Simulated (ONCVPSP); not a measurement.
## How hard is this Ga ONCV potential?

Ga, optimised norm-conserving Vanderbilt (ONCV), made with ONCVPSP 4.0.1 (PBE, scalar-relativistic). Core [Ne], reference 3s2 3p6 3d10 4s2 4p1. Waves: 3s+4s: rc 0.90 bohr, ncon 4, nbas 8, qcut 14.1 1/bohr, 2 projectors; 3p+4p: rc 1.00 bohr, ncon 4, nbas 8, qcut 10.7 1/bohr, 2 projectors; 3d: rc 0.75 bohr, ncon 3, nbas 8, qcut 24.9 1/bohr, 2 projectors, debl 3.6 Ha. Local part: polynomial inside 0.50 bohr (lpopt 5, dvloc0 3 Ha). Core correction: polynomial model core, fcfact 0.6.

Q: For each optimised wave give the share of its norm inside rc, the residual kinetic energy above qcut (Ha) and the cutoffs (Ha) for errors of 10, 1, 0.1 and 0.01 mHa per electron.

A:

| wave | norm inside rc | residual KE | 10 mHa | 1 mHa | 0.1 mHa | 0.01 mHa |
| --- | --- | --- | --- | --- | --- | --- |
| 3s | 0.856 | 2.5e-06 | 58.5 | 73.3 | 84.7 | 93.8 |
| 4s | 0.032 | 8.4e-07 | 42.4 | 62.1 | 77.5 | 89.0 |
| 3p | 0.878 | 1.5e-04 | 41.1 | 50.2 | 60.1 | 185.2 |
| 4p | 0.016 | 8.9e-06 | 26.2 | 38.6 | 48.6 | 57.1 |
| 3d | 0.545 | 2.0e-08 | 159.4 | 195.4 | 225.7 | 251.0 |
| d projector 2 | 0.047 | 1.7e-09 | 132.1 | 174.6 | 210.2 | 239.6 |

The occupied waves need 195 Ha and 226 Ha for 1 and 0.1 mHa. 1 of 4 tests not solved or not reliable.

Run time: the ONCVPSP run behind this took 3.3 s on one thread (processor not recorded).
